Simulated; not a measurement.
Results of a calculation; reference values are marked as such.
Ga XXIV, configuration 2s2 2p6 (not the ground configuration).

Code: a radial shooting solver on a logarithmic mesh with Libxc functionals. Model: Dirac Kohn-Sham, PBE, spin-unpolarised, spherical densities, point nucleus.

Energy parts (eV):
part                      energy
total                 -22708.193
kinetic                23127.617
electron-nucleus      -49384.296
Hartree                 4348.926
exchange-correlation    -800.439

Orbitals (lengths in bohr, moments of r in powers of bohr; <r^-3> diverges for s and p1/2):
orbital  occ.  eigenvalue (eV)     <r^4>  <r^-3>
2s1/2       2        -2410.996  0.004024       -
2p1/2       2        -2319.782  0.002554       -
2p3/2       4        -2284.473  0.002712    1062

The highest occupied level is 2p3/2 at -2284.5 eV. Summed over all electrons, <r^2> = 0.3192 bohr^2, which gives a Langevin (diamagnetic) susceptibility term of -0.253 x 10^-6 cm^3/mol. The density falls to 0.001 e/bohr^3 at r = 0.70 bohr.

Run on one thread of a shared host, so times are rough (Arm Neoverse V2): 0.03 s of CPU time, 0.03 s wall, 13 iterations on 2476 mesh points.
